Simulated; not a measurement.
Reactions of CH$_{3}$BFNS, SMILES `N=CB(F)S`.

Isolated molecules relaxed with PBE0-D4/def2-TZVP; ΔE leaves out vibrations. CCSD(T)/CBS is the MP2 limit (def2-TZVPP, def2-QZVPP) plus CCSD(T) − MP2 in def2-TZVPP, frozen cores. This one scheme is used for every species, atoms too. Functionals use def2-TZVPP. No spin–orbit coupling; open shells (•) take unrestricted orbitals. Spin–orbit coupling would lower the free atoms: a little for B, C, F, S. For Ga outer-core shells are correlated without core-valence functions, so the limit isn't a true one: a few kJ/mol of doubt a bond, and 10 to 20 or more in all where bonds break to atoms. Scalar relativity is left out up to krypton. One conformer a species, not always the lowest.

| reaction | ωB97M-V (eV) | CCSD/CBS(def2) (eV) | ωB97X-V (eV) | CCSD(T)/CBS(def2) (eV) |
| --- | --- | --- | --- | --- |
| `N=CB(F)S` + CH₃OH → `COB(F)S` + `C=N` | -1.32 | -1.32 | -1.32 | -1.30 |
| `N=CB(F)S` + `CC(C)[O][GaH][OH]` → `CC(C)OB(F)S` + `N=[CH][GaH][OH]` | -0.52 | -0.49 | -0.49 | -0.47 |
| `N=CB(F)S` → B• + C• + F• + 3 H• + N• + S• | 33.22 | 32.16 | 33.09 | 32.84 |
| `N=CB(F)S` + `F[SiH2]O[SiH3]` → `FB(S)O[SiH3]` + `N=C[SiH2]F` | 0.13 | 0.18 | 0.13 | 0.17 |
| `N=CB(F)S` + H₂S → `FB(S)S` + `C=N` | -0.56 | -0.56 | -0.57 | -0.56 |
| `N=CB(F)S` + `[OH][GaH2]` → `N=[CH][GaH][OH]` + `FBS` | 0.27 | 0.22 | 0.27 | 0.22 |
| `N=CB(F)S` + `NBO` → `N=COBN` + `FBS` | 0.16 | 0.22 | 0.12 | 0.22 |
| `N=CB(F)S` + CH₃OH → `FBS` + `COC=N` | -0.13 | -0.05 | -0.17 | -0.06 |
| `N=CB(F)S` + `CC` → `CCB(F)S` + `C=N` | 0.01 | 0.01 | 0.01 | 0.02 |
| `N=CB(F)S` + `BO` → `BOB(F)S` + `C=N` | -0.97 | -1.00 | -0.97 | -0.97 |

Largest T1 diagnostic: 0.015, for `[OH][GaH2]`.

Wall-clock times of runs on species here (3 to 15 atoms): PBE0-D4/def2-TZVPP single point (21 runs), 0.25 to 13 s each on 2 to 4 threads, plus one NVIDIA H100 GPU for 2 of the runs; PBE0-D4/def2-TZVP vibrational analysis (18 runs), 2.9 s to 3 min each on 2 to 4 threads. They ran on various AMD EPYC, Arm Neoverse and Intel Xeon processors (where recorded). Some hosts and some GPUs were shared, so the times are rough. The program was a development build.
